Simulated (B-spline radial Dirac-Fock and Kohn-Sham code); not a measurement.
## Np⁸⁴⁺: scattering cross sections and density moments

System: Np⁸⁴⁺ in the configuration [He] 2s2 2p5.

Model: Dirac-Fock densities. Program: an atomic code on a B-spline grid.

```
Sum of ⟨r⟩                          : 0.3892 bohr
Sum of ⟨r²⟩                         : 0.02355 bohr²
Sum of ⟨1/r⟩                        : 446.52 per bohr
Langevin diamagnetic susceptibility : -0.0186 × 10⁻⁶ cm³/mol
Lamb shielding (α²/3)Σ⟨1/r⟩         : 7926 ppm
```

Coherent scattering is the Thomson cross section weighted by f₀², without anomalous dispersion; incoherent scattering is Klein-Nishina weighted by S. The Lamb formula is the non-relativistic shielding expression. Electron correlation is left out. A dash stands where the photon energy is too low for the approximation behind that column; near and below the binding energies the other columns are rough too.

```tsv
hν (keV)	coherent (b)	incoherent (b)	incoherent per electron (b)
2	53.86	–	–
5	53.72	–	–
10	53.22	–	–
17.4793	51.89	–	–
20	51.29	–	–
100	22.87	–	–
200	8.947	2.264	0.252
500	2.080	2.186	0.243
```

Incoherent scattering overtakes coherent scattering between 200 and 500 keV.

Values without a named source are computed, but for edge energies of neutral atoms, which are taken from tables.
